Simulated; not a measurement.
Results of a calculation; reference values are marked as such.
Species: the rutherfordium ion Rf+. Configuration: [Rn] 5f13 6d2 7s2 (not the ground configuration).

Level of theory: Dirac Kohn-Sham, BLYP, spin-unpolarised, spherical densities, finite nucleus; open shells are shared between the two j in proportion to 2j + 1; Fermi nuclear charge, rms radius 5.95 fm (estimated from 0.836 A^(1/3) + 0.57 fm) (a radial shooting solver on a logarithmic mesh with Libxc functionals).

Energy parts (eV):
total: -1053452.47
kinetic: 1397554.83
electron-nucleus: -2818052.65
Hartree: 383551.28
exchange-correlation: -16505.93

Orbitals (lengths in bohr, moments of r in powers of bohr; <r^-3> diverges for s and p1/2; r(max) is where P^2 peaks):
orbital	occ.	eigenvalue (eV)	r(max)	<r^-3>
1s1/2	2	-157147.2	0.006357	-
2s1/2	2	-30842.57	0.03978	-
2p1/2	2	-29934.38	0.02712	-
2p3/2	4	-22741.33	0.03777	55720
3s1/2	2	-8089.846	0.1133	-
3p1/2	2	-7658.631	0.1039	-
3p3/2	4	-5949.284	0.1247	14610
3d3/2	4	-5272.275	0.09486	2632
3d5/2	6	-4954.744	0.1002	1864
4s1/2	2	-2214.581	0.2510	-
4p1/2	2	-2009.908	0.2457	-
4p3/2	4	-1537.761	0.2845	4122
4d3/2	4	-1216.265	0.2708	715.6
4d5/2	6	-1134.577	0.2813	490.6
4f5/2	6	-711.0450	0.2329	129.7
4f7/2	8	-687.8309	0.2373	119.1
5s1/2	2	-535.4998	0.5064	-
5p1/2	2	-448.4044	0.5144	-
5p3/2	4	-321.5284	0.5902	1100
5d3/2	4	-194.1907	0.6191	166.8
5d5/2	6	-175.5936	0.6421	111.8
6s1/2	2	-89.1063	1.044	-
6p1/2	2	-61.5029	1.117	-
6p3/2	4	-40.0135	1.326	171.9
5f5/2	5.57143	-32.3920	0.7313	18.17
5f7/2	7.42857	-29.2863	0.7465	16.21
7s1/2	2	-13.0725	2.582	-
6d3/2	0.8	-11.4177	1.746	12.36
6d5/2	1.2	-10.1105	1.859	7.587

The highest occupied level is 6d5/2 at -10.110 eV. The density falls to 0.001 e/bohr^3 at r = 4.56 bohr.

Time and hardware: the calculation behind this needed 0.28 s of wall time on one thread (processor not recorded).
